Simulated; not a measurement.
`F[C]1=C[O][GeH2]1`, relaxed with RKS PBE0-D4/def2-TZVP in the Gaussian-basis code of the program from a PBE-D4/def2-SVP geometry. The force threshold is 0.005 eV/Å; the program also tests the step.

The species carries charge 0 and has multiplicity 1.

Start:

```xyz
8

F    -1.900    0.252    1.326
C    -0.864    0.154    0.488
C    -0.726    0.552   -0.807
O     0.536    0.242   -1.277
Ge    0.971   -0.506    0.411
H    -1.428    1.054   -1.496
H     2.135    0.272    1.075
H     1.277   -2.019    0.280
```

Q: By how much does the energy fall, and how many steps does the optimiser take? (Best estimate.)

A: the program gave: 1.13 kcal/mol, in 6 steps.

Q: Which bonds change most? (An estimate is asked.)

A: the program gave: O4–Ge5 from 1.898 to 1.856 Å; C2–C3 from 1.361 to 1.338 Å; C2–Ge5 from 1.952 to 1.932 Å.

Q: Give the relaxed structure. (Estimate.)

A: Computed: 
```xyz
8

F    -1.887    0.254    1.304
C    -0.851    0.152    0.480
C    -0.723    0.545   -0.792
O     0.534    0.235   -1.255
Ge    0.966   -0.498    0.394
H    -1.412    1.038   -1.470
H     2.111    0.272    1.063
H     1.261   -1.998    0.276
```

Wall-clock time of a run on this molecule (8 atoms): PBE0-D4/def2-TZVP relaxation, 27 s. It ran on 4 threads of Arm Neoverse V1. The host was shared, and the program was a development build.
